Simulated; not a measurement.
Input:

Input:
```yaml
crystal:
  periodic: [false, false, false]
  atoms:
    - {symbol: Sr, position_ang: [-0.00000000, -0.00000000, -0.40177766]}
    - {symbol: F, position_ang: [0.00000000, 0.00000000, 1.69639455]}
basis:
  gaussian:
    orbitals: def2-TZVPD
hamiltonian:
  xc: {name: PBE0}
magnetization: {spin_polarized: true, initial_magnetization: 1}
output: {forces: true}
```

Predict the final energy.

-130.55506 Eh (PBE0/def2-TZVPD). The basis has 73 functions.
